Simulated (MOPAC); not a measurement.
MOPAC input (PM3):

```
PM3 FORCE THERMO(298,298) PRECISE LET CHARGE=1 GEO-OK AUX(PRECISION=9) THREADS=1
ClSi

Si    0.00000000 1    0.00000000 1   -1.02086500 1
Cl   -0.00000000 1   -0.00000000 1    0.83066229 1
```

Output:

```
 *******************************************************************************
 **                                                                           **
 **                              MOPAC v23.2.5                                **
 **                                                                           **
 *******************************************************************************
 ** MOPAC's Digital Object Identifier: https://doi.org/10.5281/zenodo.6511958 **
 **                                                                           **
 ** Please cite the open-source release paper for use of this MOPAC version:  **
 ** J. E. Moussa and J. J. P. Stewart (2026)                                  **
 ** MOPAC: An open-source semiempirical molecular orbital program             **
 ** J. Open Source Softw., 11(119), 8025, https://doi.org/10.21105/joss.08025 **
 *******************************************************************************

                              PM3 CALCULATION RESULTS

 *******************************************************************************
 *  PM3        - The PM3 Hamiltonian to be used
 *  GEO-OK     - OVERRIDE INTERATOMIC DISTANCE AND OTHER SAFETY CHECKS
 *
 *
 *
 *                 CHARGE ON SYSTEM = +1
 *
 *
 *
 *  LET        - OVERRIDE SOME SAFETY CHECKS
 *  PRECISE    - TIGHTER CRITERIA TO BE USED
 *  FORCE      - FORCE CALCULATION SPECIFIED
 *  AUX        - OUTPUT AUXILIARY INFORMATION
 *  THERMO     - THERMODYNAMIC QUANTITIES TO BE CALCULATED
 *******************************************************************************
PM3 FORCE THERMO(298,298) PRECISE LET CHARGE=1 GEO-OK AUX(PRECISION=9) THREADS=1
 ClSi

   ATOM   CHEMICAL          X               Y               Z
  NUMBER   SYMBOL      (ANGSTROMS)     (ANGSTROMS)     (ANGSTROMS)

     1      Si          0.00000000  *   0.00000000  *  -1.02086500  *
     2      Cl         -0.00000000  *  -0.00000000  *   0.83066229  *

          CARTESIAN COORDINATES

    NO.       ATOM           X           Y           Z

     1        Si          0.0000      0.0000     -1.0209
     2        Cl         -0.0000     -0.0000      0.8307

 Si: (PM3): J. J. P. STEWART, J. COMP. CHEM. 10, 209 (1989).
 Cl: (PM3): J. J. P. STEWART, J. COMP. CHEM. 10, 209 (1989).

           Empirical Formula: Si Cl  =     2 atoms

      MOLECULAR POINT GROUP   :   C*v

      RHF CALCULATION, NO. OF DOUBLY OCCUPIED LEVELS = 5

          HEAT OF FORMATION =     185.093689 KCALS/MOLE

          CARTESIAN COORDINATE DERIVATIVES

   NUMBER  ATOM         X            Y            Z

     1      Si     -0.015472     0.000000     0.000000
     2      Cl      0.015472     0.000000     0.000000

 DIPOLE           X         Y         Z       TOTAL
 POINT-CHG.    -1.405     0.000     0.000     1.405
 HYBRID         1.781    -0.000    -0.000     1.781
 SUM            0.377    -0.000     0.000     0.377

          GRADIENT NORM =   0.02188

          MOLECULAR WEIGHT =   63.54

          ROTATIONAL CONSTANTS IN CM(-1)

          A =    0.00000000   B =    0.31378926   C =    0.31378926

           PRINCIPAL MOMENTS OF INERTIA IN UNITS OF 10**(-40)*GRAM-CM**2

          A =        0.0000   B =       89.2088   C =       89.2088

          ORIENTATION OF MOLECULE IN FORCE CALCULATION

    NO.       ATOM         X         Y         Z

     1         Si      -1.0331    0.0000    0.0000
     2         Cl       0.8184    0.0000   -0.0000

    FIRST DERIVATIVES WILL BE USED IN THE CALCULATION OF SECOND DERIVATIVES

    FOR POINT-GROUP C*v  THERE ARE  84 UNIQUE SYMMETRY FUNCTIONS.

(To convert to Hartree/Bohr^2, multiply by (10^(-21) x N x a0^2)/(4.184 x 627.51) =  0.0642)

           FORCE MATRIX IN MILLIDYNES/ANGSTROM

                 Si  1      Cl  2
 ------------------------------
    Si    1   2.553963
    Cl    2   2.553979   2.553994

          HEAT OF FORMATION =     185.093689 KCALS/MOLE

          ZERO POINT ENERGY       0.752 KCAL/MOL

           NORMAL COORDINATE ANALYSIS (Total motion = 1 Angstrom)

   Root No.       1

                 1 Sig

                 525.9

           1    0.5580
           2    0.0000
           3   -0.0000
           4   -0.4420
           5   -0.0000
           6    0.0000

           MASS-WEIGHTED COORDINATE ANALYSIS (NORMAL COORDINATES)

   Root No.       1

                 1 Sig

                 525.9

           1    0.7470
           2   -0.0000
           3   -0.0000
           4   -0.6648
           5    0.0000
           6    0.0000

          DESCRIPTION OF VIBRATIONS

 VIBRATION          1    1Sig        ATOM PAIR     ENERGY CONTRIBUTION    RADIAL
 FREQUENCY           525.94         Si1 -- Cl2        +100.0% (100.0%)    100.0%
 TRANSITION DIPOLE   4.5810
 TRAVEL (Ang.)       0.0905
 REDUCED MASS       15.6711
 EFFECTIVE MASS     31.2364
 FORCE CONSTANT      2.5540

      SYMMETRY NUMBER FOR POINT-GROUP C*v =  1

          SYSTEM IS A GROUND STATE

 ClSi

          MOLECULE IS LINEAR

          THERE ARE  1 GENUINE VIBRATIONS IN THIS SYSTEM
          THIS THERMODYNAMICS CALCULATION IS LIMITED TO
          MOLECULES WHICH HAVE NO INTERNAL ROTATIONS

                    CALCULATED THERMODYNAMIC PROPERTIES
                                          *
   TEMP. (K)   PARTITION FUNCTION   H.O.F.    ENTHALPY  HEAT CAPACITY ENTROPY
                                   KCAL/MOL   CAL/MOLE    CAL/K/MOL  CAL/K/MOL

 298.00  VIB.     0.1086D+01                   128.8477     1.1920     0.5957
         ROT.     0.6601D+03                   592.1869     1.9872    14.8888
         INT.     0.7166D+03                   721.0345     3.1792    15.4845
         TRA.     0.4896D+27                  1480.4672     4.9680    38.3639
         TOT.                      185.094    2201.5017     8.1472    53.8484

   *: NOTE: HEATS OF FORMATION ARE RELATIVE TO THE
            ELEMENTS IN THEIR STANDARD STATE AT 298K
              (=  Standard Enthalpy of Formation).

            Hvib:  Zero-point energy is not included.
                   frequencies of less than zero cm-1 are not included.
            Hrot = (3/2)RT
            Htra = (3/2)RT + pV = (5/2)RT

            Heat capacity is Cp, not Cv

          For more information, see: HTTP://OpenMOPAC.net/Manual/thermochemistry.html

           FORCE CONSTANT IN CARTESIAN COORDINATES (Millidynes/A)

    ATOM   CHEMICAL       X               Y               Z
   NUMBER   SYMBOL  FORCE CONSTANT  FORCE CONSTANT  FORCE CONSTANT

      1      Si        2.553978        0.000702        0.000702
      2      Cl        2.553979        0.000702        0.000702

 **********************
 *                    *
 * JOB ENDED NORMALLY *
 *                    *
 **********************

 == MOPAC DONE ==
```

The dipole moment of an ion depends on the origin.
